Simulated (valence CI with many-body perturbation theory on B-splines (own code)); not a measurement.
# Questions on Lv¹⁰¹⁺

Calculated by configuration interaction combined with many-body perturbation theory (CI+MBPT): five valence electrons over a frozen Dirac-Fock core [Ne], a basis of 11 s, 11 p, 10 d, 8 f, 5 g, 2 h functions for each j, with the one-electron correlation potential Σ1 (screened to all orders), the two-electron term Σ2, the three-electron term Σ3, Breit, model QED; selected single and double excitations, second order for the rest, scaled by the run's own slope (own B-spline code, finite nucleus).

The last digits are not significant, and no measured levels were compared; by estimate large intervals hold to a few tenths of a per cent, small ones and those within an open d or f shell to about a per cent. Among the levels kept, up to 4100 cm⁻¹ of a level comes from second order outside the variational space, and about a tenth of that is noise between levels of different J, which matters for small intervals. The start configuration was taken from a lighter ion of the sequence.

Levels are named by their leading jj configuration (3d3/2^4 stands for four electrons in 3d with j = 3/2), which in mixed levels can hold well under half, so a name can repeat and another be missing.

Rates and lifetimes use the calculated energies. Strong lines usually hold to 10 to 20 %, long lifetimes can be off by a factor of two.

Question: What is the ground level?

Answer: (3s^2 3p1/2^2 3p3/2) J=3/2, composition 50 % 3s²3p³ ²P° + 28 % 3s²3p³ ²D° + 23 % 3s²3p³ ⁴S°, g = 1.300.

Question: Name the longest-lived excited levels whose lifetime is computed, and their main decay.

Answer: (3s^2 3p1/2^2 3d3/2) J=3/2 at 415.3 eV lives 27.7 ps, mostly by E1 to (3s^2 3p1/2^2 3p3/2) J=3/2; (3s^2 3p1/2 3p3/2 3d5/2) J=9/2 at 4705.5 eV lives 24.3 ps, mostly by E2 to (3s^2 3p1/2^2 3d5/2) J=5/2; (3s^2 3p1/2 3p3/2 3d3/2) J=7/2 at 4065.0 eV lives 18.9 ps, mostly by E2 to (3s^2 3p1/2^2 3d3/2) J=3/2.

Question: Where does the other parity begin?

Answer: At (3s^2 3p1/2^2 3d3/2) J=3/2, 415.3 eV.

Question: What is the ionisation energy?

Answer: 17486 eV.

Question: Among levels below 9075.6 eV, which E1 lines absorb most strongly from the ground level?

Answer: to (3s^2 3p1/2 3p3/2 3d3/2) J=3/2 at 0.2979 nm, f = 0.839; to (3s^2 3p1/2 3p3/2 3d3/2) J=5/2 at 0.3001 nm, f = 0.589; to (3s^2 3p1/2^2 4d5/2) J=5/2 at 0.1496 nm, f = 0.384.

Question: How well does LS coupling describe the low levels?

Answer: Among the lowest 20 levels the leading LS term, summed over configurations, holds 50 % on average. For single configurations the figures are 48 % in LS and 92 % in jj coupling. Terms mix most in the J = 3/2 level at 4057.3 eV, where the leading one holds 26 %.

The run behind this took 2.7 min of wall time on one thread of Arm Neoverse V2. The host was shared, so the time is rough.
